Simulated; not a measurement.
Results of a calculation; reference values are marked as such.
Fr86+, configuration 1s1.

Level of theory: scalar-relativistic Kohn-Sham, r2SCAN, spin-polarised, spherical densities, finite nucleus; open shells are filled with parallel spins first (spin-orbit coupling, left out, can overturn this in heavy ions); meta-GGA in the generalised Kohn-Sham scheme; Fermi nuclear charge, rms radius 5.6951 fm (a radial shooting solver on a logarithmic mesh with Libxc functionals).

Energy parts (eV):
total: -116097.84
kinetic: 149747.36
electron-nucleus: -265835.99
Hartree: 888.88
exchange-correlation: -898.08

Orbitals (lengths in bohr, moments of r in powers of bohr):
| orbital | occ. | eigenvalue (eV) | <r^2> | <r^4> | <r> |
|---|---|---|---|---|---|
| 1s up | 1 | -115513.1 | 0.0002987 | 2.492e-07 | 0.01464 |
| 2s up | 0 | -29277.09 | 0.004117 | 0.00002910 | 0.05892 |
| 2p up | 0 | -26672.47 | 0.003433 | 0.00002298 | 0.05310 |

The highest occupied level is 1s up at -115513 eV. The electron density at the nucleus is 1.902e+06 e/bohr^3 (large components only). For comparison, the ionisation energy in NIST's Atomic Spectra Database is 115858 eV (theoretical). In exact Kohn-Sham theory the highest level is minus the ionisation energy, but local and semilocal functionals leave it too shallow, through self-interaction and a potential that decays too fast; potentials with the right tail come closer.

Run time: the calculation behind this needed 0.04 s of wall time on one thread (processor not recorded).
